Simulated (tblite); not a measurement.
C₄H₇OSi (doublet state).
SMILES with atom numbers: `[CH:1]#[C:2][Si@H:3]([OH:4])[CH2:5][CH2:6]` (hydrogens: H7 on C1; H8 on Si3; H9 on O4; H10, H11 on C5; H12, H13 on C6)
Bond orders are those of one Lewis drawing.

Computed with GFN2-xTB (tblite), gas phase: L-BFGS steps from a force-field or distance-geometry start until the largest atomic force falls under 0.01 eV/Å.

The end geometry, which sets the zero of energy:
```
atom  x, y, z in Å
C1      2.4529    1.4620    0.1942
C2      1.7182    0.5110    0.1558
Si3     0.5697   -0.9431    0.1127
O4      0.3982   -1.5522   -1.3848
C5     -1.1454   -0.2804    0.7605
C6     -1.6828    0.6482   -0.2221
H7      3.0988    2.2923    0.2279
H8      1.0861   -2.0841    0.8560
H9     -0.0754   -1.0829   -2.0670
H10    -1.7993   -1.1412    0.8989
H11    -0.9839    0.1998    1.7237
H12    -2.2508    0.2912   -1.0606
H13    -1.3908    1.6800   -0.2130
```

**Question.** These geometries come from the run, each turned onto the end geometry. Order them by energy, lowest first.
A.
```
atom  x, y, z in Å
C1      2.5782    1.4018    0.1358
C2      1.7774    0.5017    0.1227
Si3     0.5786   -0.9185    0.1093
O4      0.4725   -1.5611   -1.3859
C5     -1.1844   -0.2991    0.6981
C6     -1.8225    0.6510   -0.2021
H7      3.2695    2.1971    0.1407
H8      1.0242   -1.9647    1.0305
H9      0.2998   -0.9751   -2.1213
H10    -1.7972   -1.1933    0.8133
H11    -1.0380    0.1314    1.6885
H12    -2.6059    0.3397   -0.8642
H13    -1.5567    1.6896   -0.1832
```
B.
```
atom  x, y, z in Å
C1      2.4754    1.4380    0.1620
C2      1.6976    0.5214    0.1430
Si3     0.5445   -0.9298    0.1151
O4      0.4044   -1.5481   -1.3836
C5     -1.1682   -0.2803    0.7773
C6     -1.7263    0.6399   -0.2012
H7      3.1571    2.2398    0.1919
H8      1.0718   -2.0600    0.8685
H9      0.0695   -1.0327   -2.1130
H10    -1.8085   -1.1497    0.9264
H11    -1.0051    0.2082    1.7358
H12    -2.2418    0.2727   -1.0648
H13    -1.4749    1.6811   -0.1751
```
C.
```
atom  x, y, z in Å
C1      2.4716    1.4463    0.1788
C2      1.7200    0.5086    0.1466
Si3     0.5581   -0.9359    0.1206
O4      0.3878   -1.5508   -1.3762
C5     -1.1555   -0.2749    0.7712
C6     -1.7078    0.6431   -0.2122
H7      3.1283    2.2689    0.1946
H8      1.0687   -2.0850    0.8583
H9      0.0177   -1.0378   -2.0906
H10    -1.7979   -1.1432    0.9124
H11    -1.0028    0.2060    1.7346
H12    -2.2303    0.2694   -1.0717
H13    -1.4623    1.6857   -0.1841
```
D.
```
atom  x, y, z in Å
C1      2.5026    1.4278    0.1618
C2      1.7007    0.5338    0.1518
Si3     0.5463   -0.9115    0.1119
O4      0.4350   -1.5451   -1.3835
C5     -1.1791   -0.2858    0.7662
C6     -1.7465    0.6436   -0.2010
H7      3.1996    2.2143    0.1651
H8      1.0593   -2.0315    0.8924
H9      0.1442   -1.0377   -2.1390
H10    -1.8199   -1.1567    0.9104
H11    -1.0129    0.1855    1.7336
H12    -2.3407    0.2775   -1.0193
H13    -1.4929    1.6863   -0.1681
```
E.
```
atom  x, y, z in Å
C1      2.5577    1.4193    0.1387
C2      1.7408    0.5370    0.1575
Si3     0.5525   -0.8903    0.1243
O4      0.4933   -1.5494   -1.3632
C5     -1.2028   -0.2828    0.7394
C6     -1.8288    0.6589   -0.1787
H7      3.2710    2.1951    0.1386
H8      1.0423   -2.0201    0.9073
H9      0.2668   -1.0475   -2.1420
H10    -1.8052   -1.1852    0.8516
H11    -1.0502    0.1583    1.7260
H12    -2.5210    0.3201   -0.9266
H13    -1.5210    1.6873   -0.1907
```

**Answer.** C (0.003 eV), B (0.006 eV), D (0.012 eV), E (0.032 eV), A (0.069 eV).

In the order of the answer:

| step | E above end (eV) | largest force (eV/Å) | rms force component (eV/Å) | rms distance from end (Å) | rms bond change (Å) | bond most changed (Å) |
| --- | --- | --- | --- | --- | --- | --- |
| 40 | 0.003 | 0.05 | 0.019 | 0.043 | 0.001 | Si3–H8 +0.001 |
| 31 | 0.006 | 0.12 | 0.028 | 0.063 | 0.001 | C6–H12 -0.003 |
| 25 | 0.012 | 0.13 | 0.044 | 0.096 | 0.002 | C2–Si3 -0.003 |
| 13 | 0.032 | 0.11 | 0.037 | 0.166 | 0.003 | Si3–C5 +0.007 |
| 4 | 0.069 | 0.25 | 0.085 | 0.201 | 0.004 | Si3–C5 +0.010 |

What follows is the cost of the whole relaxation. On one thread, Arm Neoverse V1 (aarch64), shared host with 32 logical CPUs at a one-minute load of 14, this took 0.34 s wall.
